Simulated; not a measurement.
Someone proposes this structure and relaxes it. H8O2Si3 (intended: SMILES O[Si](O)([SiH3])[SiH3]), every atom displaced at random, sigma 0.20 A.

```xyz
13

O     -0.3239    -1.4467     1.5338
Si     0.5627    -0.4884     0.4292
O      0.3854    -1.6426    -1.2924
Si     1.9337     0.7501     0.3556
Si    -1.6578     0.7023    -0.1475
H     -0.6736    -2.6201     1.0695
H      0.2822    -1.1852    -2.2532
H      2.8937    -0.1467     0.6174
H      1.4886     1.4570     1.3887
H      1.7733     1.8275    -0.3924
H     -1.5856     1.2601    -1.5238
H     -2.2267     1.6401     0.8330
H     -2.8519    -0.1074    -0.6179
```
Charge 0, spin multiplicity 1.

Problem. Describe the outcome of relaxing it with B3LYP (VWN5)/def2-TZVP, restricted as run.

Solution. After 13 energy evaluations the energy has fallen by 199.6 kcal/mol and the intended bonds are there. Against the start: Newly counted as bonds: O1–H6 (1.31 → 0.96 Å). The end point (C1): minimum.

Final geometry:
```xyz
13

O     -0.0589    -1.6289     1.2991
Si     0.0981    -0.5950     0.0206
O      0.4009    -1.5288    -1.3221
Si     1.9501     0.7590     0.5743
Si    -1.9039     0.6273    -0.3460
H     -0.6982    -2.3448     1.2315
H      0.2083    -1.1708    -2.1926
H      3.1655    -0.0631     0.7953
H      1.6763     1.5606     1.7933
H      2.2153     1.7016    -0.5448
H     -1.8538     1.3352    -1.6541
H     -2.1259     1.6391     0.7173
H     -3.0738    -0.2914    -0.3719
```

Another start of this set ends 0.16 kcal/mol lower at this level (same bonds; that end against this one: another conformation, H–O–Si–O torsions 78° against 54/158°; Cs). Bonds are judged by distance (1.2 times the sum of covalent radii, 1.32 for bridging hydrogen, 1.5 where pieces are held stiffly; atoms across a flat four-ring of two O, N, S or halogen bridges, and doubly bridged s-block atoms, are not joined).
